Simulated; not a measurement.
One change: `FC([SiH3])O[SiH3]` becomes `NC(F)[SiH3]`.

PBE0-D4/def2-TZVP geometries, multiplicity 1. Each molecule was computed in one conformer, which needn't be the lowest.

```json
{"property": "HOMO–LUMO gap (PBE0/def2-TZVPP) / eV", "`FC([SiH3])O[SiH3]`": "8.30"}
{"property": "HOMO–LUMO gap (ωB97M-V/def2-TZVPP) / eV", "`FC([SiH3])O[SiH3]`": "12.30"}
{"property": "size of the dipole moment (PBE/def2-TZVPP) / D", "`FC([SiH3])O[SiH3]`": "1.13"}
{"property": "HOMO energy (PBE0/def2-TZVPP) / eV", "`FC([SiH3])O[SiH3]`": "-8.26"}
{"property": "LUMO energy (ωB97M-V/def2-TZVPP) / eV", "`FC([SiH3])O[SiH3]`": "1.72"}
{"property": "HOMO energy (B3LYP/def2-TZVPP) / eV", "`FC([SiH3])O[SiH3]`": "-8.06"}
```

What does the change do to each property? (Estimate.)

The calculation gave: 
| property | `NC(F)[SiH3]` | shift |
| --- | --- | --- |
| HOMO–LUMO gap (PBE0/def2-TZVPP) / eV | 8.54 | 0.24 |
| HOMO–LUMO gap (ωB97M-V/def2-TZVPP) / eV | 12.48 | 0.18 |
| size of the dipole moment (PBE/def2-TZVPP) / D | 1.28 | 0.15 |
| HOMO energy (PBE0/def2-TZVPP) / eV | -7.99 | 0.27 |
| LUMO energy (ωB97M-V/def2-TZVPP) / eV | 2.09 | 0.37 |
| HOMO energy (B3LYP/def2-TZVPP) / eV | -7.75 | 0.31 |

With PBE0 the HOMO rises by 0.27 eV and the LUMO rises by 0.50 eV, so the gap widens by about 0.23 eV. PBE moves the HOMO by 0.31 eV and ωB97M-V by 0.21 eV. Dipoles are sizes alone; their direction can turn.

B3LYP here is the variant with VWN-RPA as its local correlation; programs differ in this.

Positive LUMOs are unbound, so they and the gaps depend on the basis.

Wall times of runs on species here (10 to 12 atoms): PBE0-D4/def2-TZVPP single point (2 runs), 3.6 to 4.2 s each on 2 to 4 threads; B97M-V/def2-TZVPP single point, 12 s on 2 threads; wB97M-V/def2-TZVPP single point (2 runs), 14 to 15 s each on 2 to 4 threads; PBE0-D4/def2-TZVP relaxation (2 runs), 31 to 47 s each on 2 to 4 threads; PBE0-D4/def2-TZVP vibrational analysis, 2.5 min on 2 threads. The processor was Arm Neoverse V1. The hosts were shared with other jobs. The program was a development build.
